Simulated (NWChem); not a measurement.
|  | SMILES | formula | geometry optimised at |
|---|---|---|---|
| A | C=C1OCC1=O | C4H4O2 | PBE0/def2-SVP |
| B | C1C(C1)[SiH3] | C3H8Si | PBE0/def2-SVP |
| C | O=C1C[Si@@H](F)O1 | C2H3FO2Si | PBE0/def2-SVP |
| D | C1C[SiH2]C1 | C3H8Si | PBE0/def2-SVP |

Rank by solvation free energy in water, lowest first, as NWChem gives it at PBE0/def2-SVP with SMD on gas-phase geometries. Flexible species stand in one conformer each, which need not be the lowest.

C (-5.3 kcal/mol), A (-3.4 kcal/mol), B (1.4 kcal/mol), D (2.0 kcal/mol)
